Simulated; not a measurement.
The arsenic ion As+, 32 electrons, occupied as [Ar] 3d10 4s2 4p2. All-electron calculation, Dirac Kohn-Sham, BLYP, spin-unpolarised, spherical densities, finite nucleus; open shells are shared between the two j in proportion to 2j + 1; Fermi nuclear charge, rms radius 4.0968 fm. Program: a radial shooting solver on a logarithmic mesh with Libxc functionals.

Unscreened Slater integrals over Kohn-Sham orbitals (eV). Large and small components are both included. Empty in this configuration: 5s1/2.

integral           value
F0(4p3/2,4p3/2)   10.549
F2(4p3/2,4p3/2)   5.4732
F0(4p3/2,4p1/2)   10.638
G2(4p3/2,4p1/2)   5.5154
F0(4p3/2,4s1/2)   11.610
G1(4p3/2,4s1/2)   7.5127
F0(4p3/2,3d5/2)   13.823
F2(4p3/2,3d5/2)   2.6941
G1(4p3/2,3d5/2)  0.95766
G3(4p3/2,3d5/2)  0.84528
F0(4p3/2,5s1/2)   5.8597
G1(4p3/2,5s1/2)  0.64421
F0(4p1/2,4p1/2)   10.730
F0(4p1/2,4s1/2)   11.735
G1(4p1/2,4s1/2)   7.6771
F0(4p1/2,3d5/2)   14.045
G3(4p1/2,3d5/2)  0.88460
F0(4p1/2,5s1/2)   5.8736
G1(4p1/2,5s1/2)  0.61739
F0(4s1/2,4s1/2)   13.117
F0(4s1/2,3d5/2)   16.748
G2(4s1/2,3d5/2)   1.5584
F0(4s1/2,5s1/2)   6.0219
G0(4s1/2,5s1/2)  0.33372
F0(3d5/2,3d5/2)   36.973
F2(3d5/2,3d5/2)   17.376
F4(3d5/2,3d5/2)   10.864
F0(3d5/2,5s1/2)   6.4561
G2(3d5/2,5s1/2)  0.17907
F0(5s1/2,5s1/2)   4.7224

Cost: the run behind this needed 0.16 s (wall time) on one thread of Arm Neoverse N1. The host was shared with other jobs, which can slow a run.
